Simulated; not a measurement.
Results of a calculation; reference values are marked as such.
Kinetic energies: the exact non-interacting value of the Kohn-Sham orbitals and orbital-free approximations, as 100 (|E| - |E exact|)/|E exact|, negative where the magnitude is too small. Species: Tl+ [Hg]; Po4+ [Hg]; Ge2+ [Ar] 3d10 4s2; Hs+ [Rn] 5f14 6d5 7s2. Code: a radial shooting solver on a logarithmic mesh with Libxc functionals. Model: non-relativistic Kohn-Sham, PBE, spin-polarised, spherical densities, point nucleus. Every spin shell is full or empty, so the densities are truly spherical. Functionals are evaluated on that one density, not self-consistently.

functional           Tl+     Po4+     Ge2+      Hs+
exact (hartree)  18960.9  20672.5  2074.48  37552.5
Thomas-Fermi       -4.60    -4.53    -6.17    -4.18
von Weizsacker    -64.75   -65.17   -51.69   -68.01
TF + vW           +30.66   +30.30   +42.13   +27.81
TF + vW/9          -0.68    -0.66    -0.81    -0.62
LC94               +0.02    +0.03    -0.05    +0.04
Thakkar            -0.78    -0.78    -0.52    -0.85
LKT               +15.84   +15.64   +22.81   +14.23
Ernzerhof          -0.47    -0.46    -0.44    -0.44

Time and hardware: 4 timed runs behind this took 0.16 to 0.33 s of wall time each, on one thread (processor not recorded).
